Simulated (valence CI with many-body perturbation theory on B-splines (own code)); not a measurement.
Values are calculated unless marked as measured or tabulated.
**Cn⁸¹⁺: what the settings do**

Level of theory: relativistic CI+MBPT: three valence electrons over a frozen Dirac-Fock core [Ar] 3d10, radial functions for each j: 6 s, 6 p, 5 d, 3 f, 1 g, with the one-electron correlation potential Σ1 (screened to all orders), the two-electron term Σ2, the three-electron term Σ3, Breit, model QED; selected single and double excitations, second order for the rest, scaled by the run's own slope (own B-spline code, finite nucleus).

The last digits are not significant, and no measured levels were compared; by estimate large intervals hold to a few tenths of a per cent, small ones and those within an open d or f shell to about a per cent. The start configuration was taken from a lighter ion of the sequence.

The reference run has the lowest level (4s^2 4p1/2) J=1/2 and an ionisation energy of 7767.40 eV. Its largest variational space holds 3089 state functions.

Levels are named by their leading jj configuration (3d3/2^4 stands for four electrons in 3d with j = 3/2), which in mixed levels can hold well under half, so a name can repeat and another be missing. Letters in brackets count levels of one name in rising energy.

| Level | Reference (cm⁻¹) | Shift (cm⁻¹) |
| --- | --- | --- |
| (4s 4p1/2^2) J=1/2 | 1699770 | +48655 |
| (4s^2 4p3/2) J=3/2 | 7780860 | +305 |
| (4s 4p1/2 4p3/2) J=3/2 [a] | 9264230 | +48572 |
| (4s 4p1/2 4p3/2) J=5/2 | 9395600 | +48575 |
| (4s 4p1/2 4p3/2) J=3/2 [b] | 9552620 | +47282 |
| (4s 4p1/2 4p3/2) J=1/2 | 9578370 | +48613 |
| (4s^2 4d3/2) J=3/2 | 10270400 | +18620 |
| (4p1/2^2 4p3/2) J=3/2 | 11246000 | +95169 |
| (4s 4p1/2 4d3/2) J=3/2 [a] | 11625600 | +66078 |
| (4s^2 4d5/2) J=5/2 | 11638400 | +14546 |
| (4s 4p1/2 4d3/2) J=5/2 | 11755500 | +65482 |
| (4s 4p1/2 4d3/2) J=1/2 | 11943700 | +65482 |

The ionisation energy moves by +1.83 eV.

**Question.** Which of these changes was made?
A. highest l in the core sums 6 → 2
B. highest l with Σ1, explicit Σ2 and valence Breit (higher l get mean screening factors) 3 → 0; three-electron term on → off
C. QED terms on → off
D. box radius (bohr) 1.3977 → 1.03

**Answer.** C. QED terms on → off.

Timing: 5 timed runs behind this took 19 to 37 s of wall time each (median 35 s), on one thread of Arm Neoverse N1. The hosts were shared, so the times are rough.
